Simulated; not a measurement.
Reactions of `[CH3][Ge][Br]`.

Program: an electronic-structure code. Geometries: PBE0-D4/def2-TZVP. ΔE: electronic, gas phase. CBS: MP2 limit from def2 TZ/QZ plus the TZ coupled-cluster correction, frozen cores. This one scheme is used for every species, atoms too. Functionals use def2-TZVPP. No spin–orbit coupling; open shells (•) take unrestricted orbitals. Spin–orbit coupling would lower the free atoms: a little for C; clearly for Br, Ge. For Br, Ge outer-core shells are correlated without core-valence functions, so the limit isn't a true one: a few kJ/mol of doubt a bond, and 10 to 20 or more in all where bonds break to atoms. Scalar relativity is left out up to krypton. One conformer a species, not always the lowest.

```json
{"reaction": "`[CH3][Ge][Br]` + H–F → `[F][Ge][Br]` + CH₄", "CCSD(T)/CBS(def2) (kJ/mol)": "-127"}
{"reaction": "`[CH3][Ge][Br]` + H₂ → `[CH3][GeH]` + HBr", "CCSD(T)/CBS(def2) (kJ/mol)": "131"}
{"reaction": "`[CH3][Ge][Br]` + H₂S → `[SH][Ge][Br]` + CH₄", "CCSD(T)/CBS(def2) (kJ/mol)": "-117"}
{"reaction": "`[CH3][Ge][Br]` → Br• + C• + Ge• + 3 H•", "CCSD(T)/CBS(def2) (kJ/mol)": "?"}
{"reaction": "`[CH3][Ge][Br]` + HCl → `[Cl][Ge][Br]` + CH₄", "CCSD(T)/CBS(def2) (kJ/mol)": "?"}
{"reaction": "`[CH3][Ge][Br]` + `O[SiH3]` → `[CH3][Ge][O][SiH3]` + HBr", "CCSD(T)/CBS(def2) (kJ/mol)": "39"}
```

Problem. Fill in the missing values. (Best estimate.)

Solution. The calculation gave: `[CH3][Ge][Br]` → Br• + C• + Ge• + 3 H•: +1939.1 kJ/mol; `[CH3][Ge][Br]` + HCl → `[Cl][Ge][Br]` + CH₄: -138.3 kJ/mol.

Largest T1 diagnostic: 0.013, for `[CH3][Ge][O][SiH3]`.

Wall-clock times of runs on species here (2 to 10 atoms): PBE0-D4/def2-TZVPP single point (13 runs), 0.05 to 6.5 s each; PBE0-D4/def2-TZVP vibrational analysis (13 runs), 0.15 s to 7.9 min each. They ran on 2 to 4 threads of AMD EPYC 7R13 or Arm Neoverse V1 (where recorded). Some hosts were shared, and the program was a development build.
